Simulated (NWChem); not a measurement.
System: C2H6O2Si; SMILES O(CC=O)[SiH3]

Here is an NWChem input.

```
start job
memory heap 200 mb stack 900 mb global 1100 mb
geometry units angstroms noautoz
  O     -0.761919     2.393143     0.000000
  C      0.371530     2.010599     0.000000
  C      0.799986     0.564728     0.000000
  O     -0.285324    -0.292418     0.000000
  Si    -0.195861    -1.958124     0.000000
  H      1.240748     2.723853     0.000000
  H      1.460038     0.428241     0.884785
  H      1.460038     0.428241    -0.884785
  H     -1.595801    -2.454123     0.000000
  H      0.533674    -2.442695     1.213782
  H      0.533674    -2.442695    -1.213782
end
basis spherical
  O library cc-pvtz
  C library cc-pvtz
  Si library cc-pvtz
  H library cc-pvtz
end
dft
  xc b3lyp
  iterations 150
  semidirect filesize 400000000
  mulliken
end
task dft energy
```

The geometry was optimised at PBE0/def2-SVP. B3LYP is NWChem's, with the RPA form of VWN correlation.

Q: What results follow from this input? (B3LYP/cc-pVTZ.) Quantities: basis functions; energy (Ha); highest occupied level (eV); orbital gap (eV); dipole (D).

A: The number of basis functions comes out as 238. The energy (Ha) is -519.89. The highest occupied level (eV) is -7.32 and the orbital gap (eV) comes out as 6.36. The dipole (D) is 3.22.
